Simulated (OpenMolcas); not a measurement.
Levels of Cm III by method

```yaml
Program: OpenMolcas
Basis: ANO-RCC-VDZP [8s7p5d3f1g]
Scalar_Hamiltonian: DKH2, point nucleus
Active_space: 8 electrons in 7 orbitals (5f)
State_averaging: 2S+1 = 7 even, 7 roots; 2S+1 = 5 even, 140 roots (126 in the spin-orbit step); 2S+1 = 3 even, 588 roots (308 in the spin-orbit step); 2S+1 = 1 even, 490 roots (173 in the spin-orbit step)
Spin-orbit_coupling: state interaction with AMFI integrals over the reference wave functions, term energies averaged over their components
```

Methods on the same reference wave functions:
A. CASSCF
B. SS-CASPT2, IPEA 0.25 Eh, imaginary shift 0.1 Eh (closed shells correlated: 6s 6p)

Energies in eV above 5f⁸ ⁷F₆.

```json
{"Level": "5f⁸ ⁷F₆", "A": "0.0000", "B": "0.0000"}
{"Level": "5f⁸ ⁷F₅", "A": "0.4884", "B": "0.511"}
{"Level": "5f⁸ ⁷F₄ [56 %]", "A": "0.5956", "B": "0.490"}
{"Level": "5f⁸ ⁷F₃ [72 %]", "A": "0.8490", "B": "0.808"}
{"Level": "5f⁸ ⁷F₂ [67 %]", "A": "0.9677", "B": "0.891"}
{"Level": "5f⁸ ⁷F₁ [74 %]", "A": "1.0851", "B": "1.039"}
{"Level": "5f⁸ ⁷F₀ [73 %]", "A": "1.1331", "B": "1.082"}
{"Level": "5f⁸ ⁵L₁₀", "A": "2.7143", "B": "2.759"}
{"Level": "5f⁸ ⁵L₉ [72 %]", "A": "3.0465", "B": "3.054"}
{"Level": "5f⁸ ⁵G₂(1) [71 %]", "A": "3.2851", "B": "2.879"}
{"Level": "5f⁸ ⁵D₃(1) [61 %]", "A": "3.3430", "B": "2.988"}
{"Level": "5f⁸ ⁵I₈(1) [51 %]", "A": "3.8276", "B": "3.644"}
{"Level": "5f⁸ ⁵K₉ [62 %]", "A": "4.2508", "B": "4.022"}
{"Level": "5f⁸ ⁵F₁(1) [63 %]", "A": "4.3438", "B": "3.820"}
{"Level": "5f⁸ ⁵K₈ [59 %]", "A": "4.5200", "B": "4.226"}
{"Level": "5f⁸ ³O₁₂", "A": "4.7269", "B": "4.930"}
{"Level": "5f⁸ ³O₁₁ [55 %]", "A": "4.7312", "B": "4.856"}
{"Level": "5f⁸ ³K₈(1) [54 %]", "A": "5.3789", "B": "5.120"}
```

From A to B the spin-free energies of the other terms of 5f⁸ shown, above ⁷F, scale by factors of 0.77 to 1.03.

The lowest spin-free term lies below A's lowest term by 0.566 hartree in B.

CASPT2 does not keep the components of a term degenerate, so their means are used; among the terms shown or strongly mixed into the levels shown the widest spread is 230 cm-1 (5f⁸ ¹Q, B). High states are left out of the spin-orbit mixing, so the order of close 5f levels may be wrong. Without dynamic correlation excited terms often stand tens of per cent too high (terms of higher spin than the ground term too low), and those without a measured partner can miss by more than the paired ones (holds for A). Only configurations of the active space appear. Levels that lie high or do not pair safely by name in every column are left out.

A share in square brackets marks a mixed level and gives the weight of the term that names it, the lowest over the columns. A number in round brackets counts repeated terms of one configuration in the order of the reference energies.

Of two timed runs behind this, the shorter took 4.2 min of wall time and the longer 19 min, on one thread (processor not recorded). Launch command: `OMP_NUM_THREADS=1 MOLCAS_MEM=3942 MOLCAS_PROJECT=a pymolcas a.inp > a.log`.
